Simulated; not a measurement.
Species: CH₇BN₂O, charge 0, multiplicity 1. 
Geometry from a B3LYP-D3(BJ)/def2-TZVP optimisation:
```
B
O 1 1.3837
C 2 1.4096 1 121.46
H 3 1.0897 2 107.98 1 -180.00
H 3 1.0959 4 108.29 2 121.12
H 3 1.0959 4 108.29 5 117.76
N 1 1.4196 2 116.15 3 -180.00
H 7 1.0026 1 124.45 2 -180.00
H 7 1.0038 8 114.49 1 -180.00
N 1 1.4235 2 121.89 3 0.00
H 10 1.0029 1 123.58 2 0.00
H 10 1.0036 11 113.45 1 -180.00
```

Atomisation energy built up term by term with the program (kcal/mol; UHF references for open shells; valence terms freeze the core; atomic spin-orbit terms are left out). CBS(X,Y): correlation extrapolated as X^-3; Hartree-Fock from the larger set.

```json
[
 {"term": "Hartree-Fock", "basis": "aug-cc-pVQZ", "kcal/mol": "808.37"},
 {"term": "CCSD correlation", "basis": "CBS(aug-cc-pVTZ,aug-cc-pVQZ)", "kcal/mol": "301.16"},
 {"term": "(T)", "basis": "CBS(aug-cc-pVTZ,aug-cc-pVQZ)", "kcal/mol": "18.20"},
 {"term": "core correlation", "basis": "cc-pwCVTZ", "kcal/mol": "4.53"},
 {"term": "scalar relativity (X2C)", "basis": "cc-pVTZ-DK against cc-pVTZ", "kcal/mol": "-1.16"},
 {"term": "sum: De", "basis": "", "kcal/mol": "1131.1"}
]
```

(T) makes 1.6 % of the CCSD(T) atomisation energy; under 5 % is typical of single-reference molecules.
